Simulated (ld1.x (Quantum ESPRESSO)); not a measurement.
**Building the ultrasoft potential for Pu (Z = 94) (PW91, fully relativistic).**

ld1.x (Quantum ESPRESSO) 7.5 input, shortened:

```
&input
   title='Pu', zed=94., rel=2, dft='PW91', iswitch=3,
   config='[Rn] 5f6 6d0 7s1 7p0', rel_dist='average'
 /
 &inputp
   pseudotype=3, tm=.true., lloc=-1, rcloc=1.45,
   nlcc=.true., new_core_ps=.true.,
   which_augfun='PSQ', rmatch_augfun=1.25
 /
8
6S  1  0   2.00   0.00  2.25  2.35  0.0
7S  2  0   1.00   0.00  2.25  2.35  0.0
6P  2  1   6.00   0.00  2.30  2.60  0.0
7P  3  1   0.00   0.00  2.30  2.60  0.0
6D  3  2   0.00   0.00  2.60  2.75  0.0
6D  3  2   0.00   3.95  2.60  2.75  0.0
5F  4  3   6.00   0.00  1.45  1.60  0.0
5F  4  3   0.00  -0.25  1.45  1.60  0.0
 &test
   configts(1)='5f6 6s2 6p6 6d0 7s1 7p0'
 /
```

Open shells are filled in proportion to 2j + 1 (rel_dist='average').

Poles of the logarithmic derivatives, all-electron (AE) and pseudo (PS). s: poles at -4.0, 2.0 (AE) and -4.0, 2.1 (PS) Ry. p1/2: poles at -2.5, 3.1 (AE) and -2.6, 1.1 (PS) Ry. p3/2: poles at -1.7, 4.2 (AE) and -1.7, -1.2 (PS) Ry. d3/2: poles at 0.4 (AE) and 0.4 (PS) Ry. d5/2: poles at 0.6 (AE) and 0.6 (PS) Ry. f5/2: poles at -0.5, 3.6 (AE) and -0.5, 3.6 (PS) Ry. f7/2: poles at -0.4, 3.6 (AE) and -0.4, 3.6 (PS) Ry. Test radius 3.01 bohr.

* Configuration tests: test run stopped at test 1 of 7 (negative rho)
* Lowest eigenvalue of the overlap operator: -0.21 (p1/2 channel); it is negative, so in a basis up to 400 Ry S is not positive definite and the file is unfit for use
* Density cutoff estimated by the generator: 374 Ry

An occupied level of the Bessel-basis test differs from the generator's by 0.06 Ry, so cutoffs and ghosts were not judged. Its overlap operator is not positive definite in a basis up to 400 Ry (lowest eigenvalue p1/2 -0.21, p3/2 -0.03), so the file is unfit for use: the generalised eigenproblem breaks down once the basis is large enough, and its test numbers describe a broken file.

The calculation behind this took 3.6 s (wall time) on one thread (processor not recorded).
